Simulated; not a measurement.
Question: Coulomb parameter of the 4f shell of the thulium ion Tm2+ in the model configuration [Xe] 4f11 6p2, as a second difference U = [E(n + 1) + E(n - 1) - 2 E(n)] / (1)^2 with all orbitals relaxed. "Bare": the charge of the atom changes with n. "Screened": the 6p shell takes up the change at fixed total charge, which measures U(4f,4f) + U(6p,6p) - 2 U(4f,6p). All-electron calculation, Dirac Kohn-Sham, PBE, spin-unpolarised, spherical densities, finite nucleus; open shells are shared between the two j in proportion to 2j + 1; Fermi nuclear charge, rms radius 5.2256 fm. Program: a radial shooting solver on a logarithmic mesh with Libxc functionals. Estimate both.

Answer: U(bare) = 19.908 eV, U(screened by 6p) = 10.450 eV.

Time and hardware: 5 timed runs behind this took 0.12 to 0.13 s of wall time each (median 0.13 s), on one thread (processor not recorded).
